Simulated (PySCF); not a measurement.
PySCF input (PW6B95/def2-TZVPD):

```python
from pyscf import gto, scf, dft

mol = gto.M(
    atom='''
    Cs   -0.00000000   -0.00000000   -0.73608574
    Cl    0.00000000    0.00000000    2.38145385
    ''',
    basis='def2-tzvpd',
    ecp='def2-tzvp',
    charge=-1,
    spin=1,
    symmetry='C2v',
    verbose=4,
)

mf = dft.UKS(mol, xc='pw6b95').density_fit(auxbasis='def2-universal-jkfit')
mf.grids.level = 3
mf.conv_tol = 1e-9
mf.max_cycle = 100
mf.max_memory = 1500
mf.kernel()
if not mf.converged:
    mf = mf.newton()
    mf.kernel(mf.make_rdm1())
mf.analyze()
```

End of the output:

```
macro X = 9  E=-480.811128929267  |g|= 1.6444e-05  total 19 KF 70 JK
converged SCF energy = -480.811128929267  <S^2> = 0.75004371  2S+1 = 2.0000437
**** SCF Summaries ****
Total Energy =                        -480.811128929267227
Nuclear Repulsion Energy =              25.970516470894282
One-electron Energy =                 -726.299632745467193
Two-electron Energy =                  219.517987345305698
Two-electron Coulomb Energy =          251.475599107198235
DFT Exchange-Correlation Energy =      -31.957611761892544
HOMO-LUMO gap [eV] =                     1.371020664921946
Wave-function symmetry = A1
alpha occupancy for each irrep:     A1   A2   B1   B2
                                     8    0    3    3
beta  occupancy for each irrep:     A1   A2   B1   B2
                                     7    0    3    3
**** MO energy ****
alpha MO #1 (A1 #1), energy= -101.671592358818 occ= 1
alpha MO #2 (A1 #2), energy= -9.31158491440033 occ= 1
alpha MO #3 (A1 #3), energy= -7.0395942309553 occ= 1
alpha MO #4 (B1 #1), energy= -7.03954704550606 occ= 1
alpha MO #5 (B2 #1), energy= -7.03954704204995 occ= 1
alpha MO #6 (A1 #4), energy= -0.945951171111451 occ= 1
alpha MO #7 (A1 #5), energy= -0.578207326243244 occ= 1
alpha MO #8 (B2 #2), energy= -0.419421220803636 occ= 1
alpha MO #9 (B1 #2), energy= -0.419421218052736 occ= 1
alpha MO #10 (A1 #6), energy= -0.40939983985471 occ= 1
alpha MO #11 (A1 #7), energy= -0.116081459493122 occ= 1
alpha MO #12 (B1 #3), energy= -0.112059558479236 occ= 1
alpha MO #13 (B2 #3), energy= -0.112059549390185 occ= 1
alpha MO #14 (A1 #8), energy= 0.0175796994028733 occ= 1
alpha MO #15 (B1 #4), energy= 0.0679637214892838 occ= 0
alpha MO #16 (B2 #4), energy= 0.0679637212115158 occ= 0
alpha MO #17 (A1 #9), energy= 0.0789400835051008 occ= 0
alpha MO #18 (A2 #1), energy= 0.0957889331959363 occ= 0
alpha MO #19 (A1 #10), energy= 0.0957903172613344 occ= 0
alpha MO #20 (B1 #5), energy= 0.103084413372329 occ= 0
alpha MO #21 (B2 #5), energy= 0.10308442151427 occ= 0
alpha MO #22 (A1 #11), energy= 0.105631784038508 occ= 0
alpha MO #23 (A1 #12), energy= 0.111456881910981 occ= 0
alpha MO #24 (B1 #6), energy= 0.149180404025188 occ= 0
alpha MO #25 (B2 #6), energy= 0.149180404895011 occ= 0
alpha MO #26 (A1 #13), energy= 0.156571772437223 occ= 0
alpha MO #27 (A2 #2), energy= 0.164432714410434 occ= 0
alpha MO #28 (A1 #14), energy= 0.164434952799135 occ= 0
alpha MO #29 (A1 #15), energy= 0.182132162966077 occ= 0
alpha MO #30 (B1 #7), energy= 0.18581183686348 occ= 0
alpha MO #31 (B2 #7), energy= 0.185811837269619 occ= 0
alpha MO #32 (B2 #8), energy= 0.211989406531028 occ= 0
alpha MO #33 (B1 #8), energy= 0.21198941110289 occ= 0
alpha MO #34 (A1 #16), energy= 0.240240483454834 occ= 0
alpha MO #35 (A1 #17), energy= 0.353182408031797 occ= 0
alpha MO #36 (A1 #18), energy= 0.361863622406302 occ= 0
alpha MO #37 (A2 #3), energy= 0.361865541690425 occ= 0
alpha MO #38 (A1 #19), energy= 0.378839604120178 occ= 0
alpha MO #39 (B1 #9), energy= 0.404346267959349 occ= 0
alpha MO #40 (B2 #9), energy= 0.404346267922868 occ= 0
alpha MO #41 (A2 #4), energy= 0.468566227803933 occ= 0
alpha MO #42 (A1 #20), energy= 0.468568663435621 occ= 0
alpha MO #43 (B2 #10), energy= 0.477888870948745 occ= 0
alpha MO #44 (B1 #10), energy= 0.477888873571891 occ= 0
alpha MO #45 (A1 #21), energy= 0.499672477269609 occ= 0
alpha MO #46 (B1 #11), energy= 0.588924886020313 occ= 0
alpha MO #47 (B2 #11), energy= 0.588924885816316 occ= 0
alpha MO #48 (A1 #22), energy= 0.589929109827841 occ= 0
alpha MO #49 (A1 #23), energy= 0.635273232460554 occ= 0
alpha MO #50 (B1 #12), energy= 0.689741139656474 occ= 0
alpha MO #51 (B2 #12), energy= 0.689741146064574 occ= 0
alpha MO #52 (A2 #5), energy= 0.816905224800741 occ= 0
alpha MO #53 (A1 #24), energy= 0.81691303172609 occ= 0
alpha MO #54 (B2 #13), energy= 0.846433935298866 occ= 0
alpha MO #55 (B1 #13), energy= 0.846433936006675 occ= 0
alpha MO #56 (A1 #25), energy= 0.853727059998226 occ= 0
alpha MO #57 (A1 #26), energy= 0.926538406370335 occ= 0
alpha MO #58 (A1 #27), energy= 1.18654756078936 occ= 0
alpha MO #59 (A2 #6), energy= 2.13916406804973 occ= 0
alpha MO #60 (A1 #28), energy= 2.13920800465656 occ= 0
alpha MO #61 (B1 #14), energy= 2.16507830131994 occ= 0
alpha MO #62 (B2 #14), energy= 2.16507830423034 occ= 0
alpha MO #63 (A1 #29), energy= 2.17263536102908 occ= 0
alpha MO #64 (A2 #7), energy= 2.31477893044275 occ= 0
alpha MO #65 (A1 #30), energy= 2.31478436933165 occ= 0
alpha MO #66 (B1 #15), energy= 2.31657114456051 occ= 0
alpha MO #67 (B2 #15), energy= 2.31657114864419 occ= 0
alpha MO #68 (B1 #16), energy= 2.31805050394656 occ= 0
alpha MO #69 (B2 #16), energy= 2.31805050387186 occ= 0
alpha MO #70 (A1 #31), energy= 2.3311735327915 occ= 0
alpha MO #71 (B1 #17), energy= 2.53482405042644 occ= 0
alpha MO #72 (B2 #17), energy= 2.53482405485079 occ= 0
alpha MO #73 (A1 #32), energy= 2.63070488658487 occ= 0
alpha MO #74 (B1 #18), energy= 11.0148452823486 occ= 0
alpha MO #75 (B2 #18), energy= 11.0148452880706 occ= 0
alpha MO #76 (A1 #33), energy= 11.0893765171014 occ= 0
alpha MO #77 (A1 #34), energy= 20.0257916072093 occ= 0
alpha MO #78 (A1 #35), energy= 24.9813947536051 occ= 0
beta  MO #1 (A1 #1), energy= -101.67153870276 occ= 1
beta  MO #2 (A1 #2), energy= -9.3115321314833 occ= 1
beta  MO #3 (B2 #1), energy= -7.03950501009678 occ= 1
beta  MO #4 (B1 #1), energy= -7.03950500925 occ= 1
beta  MO #5 (A1 #3), energy= -7.03946842774895 occ= 1
beta  MO #6 (A1 #4), energy= -0.944863033544235 occ= 1
beta  MO #7 (A1 #5), energy= -0.577882073824305 occ= 1
beta  MO #8 (B2 #2), energy= -0.418447918706757 occ= 1
beta  MO #9 (B1 #2), energy= -0.418447918226689 occ= 1
beta  MO #10 (A1 #6), energy= -0.408300092181395 occ= 1
beta  MO #11 (A1 #7), energy= -0.115492901750883 occ= 1
beta  MO #12 (B2 #3), energy= -0.111920855796438 occ= 1
beta  MO #13 (B1 #3), energy= -0.111920816593303 occ= 1
beta  MO #14 (A1 #8), energy= 0.0705207395410519 occ= 0
beta  MO #15 (B1 #4), energy= 0.0829848765129363 occ= 0
beta  MO #16 (B2 #4), energy= 0.0830597405265331 occ= 0
beta  MO #17 (A1 #9), energy= 0.101694705252836 occ= 0
beta  MO #18 (A2 #1), energy= 0.103784328348507 occ= 0
beta  MO #19 (A1 #10), energy= 0.115650955413724 occ= 0
beta  MO #20 (A1 #11), energy= 0.117570169121689 occ= 0
beta  MO #21 (B2 #5), energy= 0.118793447909381 occ= 0
beta  MO #22 (B1 #5), energy= 0.118968206384212 occ= 0
beta  MO #23 (A1 #12), energy= 0.151622795654483 occ= 0
beta  MO #24 (B2 #6), energy= 0.162233568615496 occ= 0
[...]
```
